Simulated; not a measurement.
Reaction (redistribution): `C[CH](C)[InH][CH](C)C` + `C[CH](C)[GaH][CH](C)C` → `C[CH](C)[InH2]` + `C[CH](C)[Ga]([CH](C)C)[CH](C)C`

Calculated with an electronic-structure code (gas phase, PBE0-D4/def2-TZVP geometries, no zero-point term in ΔE). CCSD(T)/CBS is the MP2 limit (def2-TZVPP, def2-QZVPP) plus CCSD(T) − MP2 in def2-TZVPP, frozen cores. DFT in def2-TZVPP. B3LYP here is the variant with VWN-RPA as its local correlation; programs differ in this. Elements past krypton have def2 core potentials. For Ga, In outer-core shells are correlated without core-valence functions, which leaves a few kJ/mol of doubt a bond. Scalar relativity is left out up to krypton. Each species was taken in one conformer, which may not be the lowest.

| level | ΔE (kJ/mol) |
| --- | --- |
| B3LYP-D4 | -12.2 |
| BHLYP-D4 | -12.7 |
| r2SCAN | -7.7 |
| BHLYP | -5.9 |
| CAM-B3LYP | -6.3 |
| MP2/def2-SVP | -11.3 |
| HF/CBS(def2) | -4.6 |
| MP2/CBS(def2) | -4.6 |

Q: What does CCSD(T)/CBS give? (Estimate.)

A: Computed: -6.4 kJ/mol. The listed levels differ from it by -5.8, -6.3, -1.3, 0.5, 0.1, -4.9, 1.8, 1.8 kJ/mol.

Largest T1 diagnostic among the species: 0.012.

From BLYP to BHLYP (50 % exact exchange), in def2-TZVPP and without D4, ΔE moves by −5.0 kJ/mol. Leaving LDA and LC-ωPBE aside and taking each functional with its dispersion term where it has one, the values, not all of them listed here, spread over 7.2 kJ/mol, from revPBE-D4 to B2PLYP. LDA lies −6.0 kJ/mol from PBE without D4.

CCSD(T)/CBS has its own doubt, a few kJ/mol and more with outer-core shells, so smaller differences from it don't rank the levels.

Wall times of runs on species here (13 to 31 atoms): LC-wPBE/def2-TZVPP single point (4 runs), 4.5 to 8 s each on 2 to 11 threads, plus one NVIDIA H100 GPU for 3 of the runs; PBE0-D4/def2-TZVP vibrational analysis, 10 min on 2 threads. The processor was AMD EPYC 7R13 (where recorded). Some hosts and some GPUs were shared, so the times are rough. The program was a development build.
